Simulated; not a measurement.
`CCC[CH](Cl)[InH2]` + `CCO` → `OC[CH2][InH2]` + `CCCCCl`  (formal exchange of groups at the In–C bond)

Computed with an electronic-structure code on PBE0-D4/def2-TZVP structures; ΔE is electronic, products minus reactants. CBS: MP2 limit from def2 TZ/QZ plus the TZ coupled-cluster correction, frozen cores. DFT in def2-TZVPP. Elements past krypton have def2 core potentials. For In outer-core shells are correlated without core-valence functions, which leaves a few kJ/mol of doubt a bond. One conformer a species, not always the lowest. Close contacts that the SMILES don't draw, and that count in the energies: In···O 2.48 Å in `OC[CH2][InH2]`.

| level | ΔE (kJ/mol) |
| --- | --- |
| BLYP-D4 | -15.6 |
| B97M-V | -22.4 |
| r2SCANh-D4 | -21.5 |
| BHLYP-D4 | -19.6 |
| RPA@PBE/def2-TZVPP | -21.0 |
| MP2/def2-SVP | -27.2 |
| HF/def2-TZVPP | -26.9 |
| MP2/def2-TZVPP | -21.6 |

(1) What does CCSD(T)/CBS give? (Estimate.)

(2) What do rigid-rotor, harmonic-oscillator terms from PBE0-D4/def2-TZVP frequencies (298.15 K, 1 bar) make of the CCSD(T)/CBS value? (Best estimate.)

Largest T1 diagnostic among the species: 0.013.

## Answers

(1) The calculation gave: -19.3 kJ/mol. The listed levels differ from it by 3.7, -3.1, -2.2, -0.3, -1.7, -7.9, -7.6, -2.3 kJ/mol.

(2) The calculation gave: ΔZPE = +2.7 kJ/mol, ΔH = -18.5 kJ/mol, ΔS = -8 J/(mol·K), ΔG = -16.0 kJ/mol. Modes under 50 cm⁻¹ make the entropy rough.

In def2-TZVPP, CCSD(T) changes the Hartree–Fock value by +5.0 kJ/mol (the triples alone add +1.1 kJ/mol) and MP2 changes it by +5.4 kJ/mol. The D4 term adds +6.5 kJ/mol with B3LYP and +3.8 kJ/mol with PBE0; it sums over pairs of atoms, weighted by their polarisabilities, and B3LYP, whose exchange is more repulsive, gets the larger term.

B3LYP here is the variant with VWN-RPA as its local correlation; programs differ in this.

CCSD(T)/CBS has its own doubt, a few kJ/mol and more with outer-core shells, so smaller differences from it don't rank the levels.

Wall-clock times of runs on species here (9 to 16 atoms): BLYP-D4/def2-TZVPP single point (4 runs), 1.3 to 2.4 s each on 2 to 4 threads, plus one NVIDIA H100 GPU for one of the runs; PBE0-D4/def2-TZVP vibrational analysis (4 runs), 63 s to 2.8 min each on 2 to 4 threads, plus one NVIDIA H100 GPU for one of the runs. They ran on various AMD EPYC, Arm Neoverse and Intel Xeon processors (where recorded). Some hosts and some GPUs were shared, so the times are rough. The program was a development build.
